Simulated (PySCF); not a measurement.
# From a computed spectrum to the compound

A species of 7 atoms with charge 1 has these harmonic modes (PBE0, small Gaussian bases with core potentials, PySCF 2.14.0):

| cm⁻¹ | km/mol | symmetry |
| --- | --- | --- |
| 97 | 0.0 | a2 |
| 150 | 7.0 | b1 |
| 331 | 23.0 | a1 |
| 343 | 0.8 | a1 |
| 386 | 15.6 | b2 |
| 493 | 53.7 | b1 |
| 550 | 6.2 | b2 |
| 618 | 7.7 | a1 |
| 802 | 90.2 | b2 |
| 823 | 0.0 | a2 |
| 893 | 173.8 | a1 |
| 950 | 55.1 | b2 |
| 1171 | 516.9 | a1 |
| 1976 | 114.1 | b2 |
| 1987 | 566.3 | a1 |

**Question.** Which species is it, and in which structure?

**Answer.** [Er(ox)]+ (singlet in the valence; each metal's 4f electrons, 11 of them, lie in its core potential, out of spins and levels):
```xyz
7

Er    0.0000    0.0000   -0.9359
O     1.2474    0.0000    0.5886
O    -1.2474    0.0000    0.5886
C     0.7850    0.0000    1.8849
C    -0.7850    0.0000    1.8849
O     1.4531    0.0000    2.8520
O    -1.4531    0.0000    2.8520
```
Ideal gas at 298.15 K and 1 bar: S = 355.4 J/(mol K), Cp = 93.6 J/(mol K), H − H(0 K) = 18.6 kJ/mol (rigid rotor, harmonic modes, spin degeneracy alone, that of the 4f electrons in the core included). An lcecp potential fixes the number of 4f electrons, so in runs with it no electron can move into or out of that shell.
 This is one of several that fit.

Timing: the PySCF run behind this (7 atoms in its input) needed 94 s on 2 threads of Arm Neoverse V1. The host was shared with other jobs.
